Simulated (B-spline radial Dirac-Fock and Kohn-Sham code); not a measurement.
# Core-level shifts of bohrium with charge state

Calculated with a radial finite-basis atomic code, using relaxed Dirac-Fock hole states (ΔSCF) with Breit and QED corrections and a finite nucleus. Each ion is free and in its tabulated ground configuration. Correlation and solid-state effects are left out.

Reference: Bh, [Rn] 5f14 6d5 7s2, with 1s 168842.0 eV, 3p1/2 8529.9 eV, 4p3/2 1751.5 eV, 5s 637.7 eV, 5d3/2 237.9 eV, Kα1 (K-L3) 144385.9 eV, Kβ1 (K-M3) 162307.6 eV, Lℓ (L3-M1) 15442.1 eV. Shifts from it, in eV (a dash: the subshell is empty, belongs to an open shell averaged over j, or its hole state is left out as unreliable):

```csv
ion,configuration,1s,3p1/2,4p3/2,5s,5d3/2,Kα1,Kβ1,Lℓ
Bh⁺,[Rn] 5f14 6d4 7s2,+10.8,+10.8,+10.8,+10.8,+10.7,-0.07,-0.03,+0.03
Bh²⁺,[Rn] 5f14 6d4 7s1,+20.5,+20.4,+20.4,+20.3,+20.4,-0.01,+0.05,+0.08
Bh³⁺,[Rn] 5f14 6d4,+31.1,+30.9,+30.9,+30.7,+30.8,+0.14,+0.22,+0.12
Bh⁴⁺,[Rn] 5f14 6d3,?,?,?,?,?,?,?,?
Bh⁵⁺,[Rn] 5f14 6d2,+60.0,+59.7,+59.5,+59.2,+59.1,+0.04,+0.34,+0.32
Bh⁶⁺,[Rn] 5f14 6d1,+75.8,+75.5,+75.1,+74.7,+74.6,-0.01,+0.44,+0.45
Bh⁷⁺,[Rn] 5f14,+92.5,+92.0,+91.5,+90.9,+90.7,-0.06,+0.57,+0.62
Bh²⁹⁺,[Xe] 4f14 5d10,+826.6,+827.6,+800.9,+759.2,+723.4,-1.25,+1.07,+0.46
Bh³⁰⁺,[Xe] 4f14 5d9,+877.5,+876.7,+846.5,+799.4,–,-1.06,+3.49,+2.36
```

Question: Give the missing shifts for Bh⁴⁺.

Answer: 1s +45.1, 3p1/2 +44.8, 4p3/2 +44.7, 5s +44.5, 5d3/2 +44.5, Kα1 +0.09, Kβ1 +0.26, Lℓ +0.21 (eV).

Over this range K (1s) moves by +877.5 eV and Kα1 by -1.1 eV: a line is a difference of two levels that shift in the same direction.
